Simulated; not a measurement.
The same group exchange along the group B, Al, Ga, In.

Computed with an electronic-structure code on PBE0-D4/def2-TZVP structures; ΔE is electronic, products minus reactants. CCSD(T)/CBS adds triple-zeta CCSD(T) − MP2 to the extrapolated MP2 energy (def2 sets, frozen cores). This one scheme is used for every species. Functionals use def2-TZVPP. B3LYP here is the variant with VWN-RPA as its local correlation; programs differ in this. def2 core potentials past Kr. For Ga, In, Se outer-core shells are correlated without core-valence functions, which leaves a few kJ/mol of doubt a bond. Scalar relativity is left out up to krypton. Each species was taken in one conformer, which may not be the lowest.

```
                                                               reaction  r2SCAN-D4 (eV)  B3LYP-D4 (eV)  ωB97X-V (eV)  CCSD(T)/CBS(def2) (eV)
               `FB(F)[SeH]` + `O[SiH]1CN1` → `O[Si]1([SeH])CN1` + `FBF`           -0.06          -0.11         -0.08                   -0.12
`[F][Al]([F])[SeH]` + `O[SiH]1CN1` → `O[Si]1([SeH])CN1` + `[F][AlH][F]`            0.57           0.53          0.54                    0.57
`[F][Ga]([F])[SeH]` + `O[SiH]1CN1` → `O[Si]1([SeH])CN1` + `[F][GaH][F]`            0.35           0.36          0.35                    0.37
`[F][In]([F])[SeH]` + `O[SiH]1CN1` → `O[Si]1([SeH])CN1` + `[F][InH][F]`            0.38           0.41          0.38                    0.44
```

Largest T1 diagnostic: 0.017, for `[F][InH][F]`.

Wall-clock times of runs on species here (4 to 10 atoms): PBE0-D4/def2-TZVPP single point (10 runs), 0.6 to 4.2 s each; PBE0-D4/def2-TZVP vibrational analysis (9 runs), 9 s to 2.5 min each. They ran on 2 to 4 threads of various AMD EPYC and Arm Neoverse processors (where recorded). Some hosts were shared, and the program was a development build.
